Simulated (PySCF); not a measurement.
A geometry optimisation on `C=C[Si]([SiH3])([SiH3])[SiH3]` (Si(vinyl)(SiH3)3).

Computed with PBE0-D3(BJ)/def2-SVP geometry optimisation, gas phase (PySCF 2.14.0). Start geometry: GFN2-xTB. The command runs a driver script over a list of jobs; the input below is this job's line of settings and its coordinates in Å.

Command:
```bash
OMP_NUM_THREADS=1 python probes_run.py task.json out
```

Input:
```
{"job": {"xc": "PBE0", "basis": "def2-SVP", "d3": "d3bj", "grid": 1, "maxiter": 40, "shake": 0.03, "kind": "geom"}, "charge": 0, "multiplicity": 1}
Si    -0.036820     0.085280    -0.193520
C     -0.123470     0.146680     1.691370
C      0.419880    -0.774760     2.410860
H     -0.526250     0.969820     2.198610
H      1.003650    -1.612770     1.955870
H      0.453610    -0.743300     3.509540
Si     2.182820     0.132740    -0.846000
H      2.806740    -1.175760    -0.758980
H      2.994840     1.050990     0.003210
H      2.295800     0.541330    -2.216140
Si    -1.243390     2.106020    -0.808930
H     -2.585330     2.172020    -0.341000
H     -1.359920     2.259770    -2.323390
H     -0.626320     3.348600    -0.328200
Si    -1.235130    -1.821610    -0.850650
H     -0.505800    -2.968690    -0.453810
H     -1.380450    -1.804860    -2.313740
H     -2.590770    -1.894590    -0.257360
```

Output:
```
step   0  E = -1240.34977831  max force = 0.055056
step   1  E = -1240.36756280  max force = 0.009421
step   2  E = -1240.36850044  max force = 0.004650
step   3  E = -1240.36911801  max force = 0.002106
step   4  E = -1240.36932720  max force = 0.000931
step   5  E = -1240.36953007  max force = 0.001556
step   6  E = -1240.36969177  max force = 0.001431
step   7  E = -1240.36975650  max force = 0.000635
step   8  E = -1240.36979425  max force = 0.000503
step   9  E = -1240.36984742  max force = 0.000734
step  10  E = -1240.36989443  max force = 0.000879
step  11  E = -1240.36992848  max force = 0.000509
step  12  E = -1240.36994185  max force = 0.000310
optimisation converged
```

Energies in Eh; «max force» is the largest Cartesian gradient component in Eh/bohr.

How much energy does the optimisation release, in eV?

E(step 0) − E(last step) = 0.020164 Eh, which is 0.549 eV.

Give the first gradient maximum in eV/Å.

With 1 Eh/bohr = 51.422 eV/Å, 2.831 eV/Å.

Summary of the converged run: final energy -1240.36994 Eh after 12 steps; dipole 0.96 D.

The run took 1.8 min wall on Intel Xeon 6975P-C, one thread, on a shared host, and the process peaked at 0.66 GiB of memory.
Labels such as C1 count atoms from 1, the log's own numbers from 0.
